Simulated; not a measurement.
Species: BNH5F, charge 0, singlet. BNH5F (SMILES BF.N).
B3LYP-D3(BJ)/def2-TZVP minimum from the program:
```
N
H 1 1.0160
H 1 1.0169 2 108.70
H 1 1.0169 2 108.70 3 117.44
B 1 1.6762 2 111.10 3 -121.28
F 5 1.4009 1 102.91 2 180.00
H 5 1.2115 6 114.19 1 -112.24
H 5 1.2115 7 115.20 6 135.06
```

Total energies in cc-pVDZ, 20 correlated electrons, 3 frozen orbitals. UHF or UKS for unpaired electrons; spin-orbit terms are left out. Correlated methods leave the cores frozen. No relativity.

```json
[
 {"method": "HF", "program": "unnamed code", "energy (Eh)": "-181.54979", "minus CCSDT(Q) (mEh)": "516.90"},
 {"method": "MP2", "program": "unnamed code", "energy (Eh)": "-182.02351", "minus CCSDT(Q) (mEh)": "43.18"},
 {"method": "CCSD", "program": "unnamed code", "energy (Eh)": "-182.05529", "minus CCSDT(Q) (mEh)": "11.40"},
 {"method": "CCSD(T)", "program": "unnamed code", "energy (Eh)": "-182.06520", "minus CCSDT(Q) (mEh)": "1.49"},
 {"method": "CCSDT(Q)", "program": "unnamed code", "energy (Eh)": "-182.06669", "minus CCSDT(Q) (mEh)": "0.00"}
]
```

Rough core times of the program's runs on a shared machine: CCSD(T) under 20 s, CCSDT(Q) 3 min.
